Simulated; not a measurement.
Task: Name a neutral molecule of As, C, Si and H with LUMO energy (B3LYP/def2-TZVPP) between -0.20 and 0.10 eV and size of the dipole moment (B3LYP/def2-TZVPP) between 1.20 and 1.50 D (PBE0-D4/def2-TZVP geometry).

Result: `C[AsH]C[SiH3]` (0.03 eV, 1.46 D). Other molecules can fit too; these were computed, each in one conformer that needn't be the lowest.

B3LYP here is the variant with VWN-RPA as its local correlation; programs differ in this.

Wall-clock time of a run on this molecule: PBE0-D4/def2-TZVP vibrational analysis, 3.7 min. It ran on 4 threads of virtual AMD Turin. Shared host; development build.
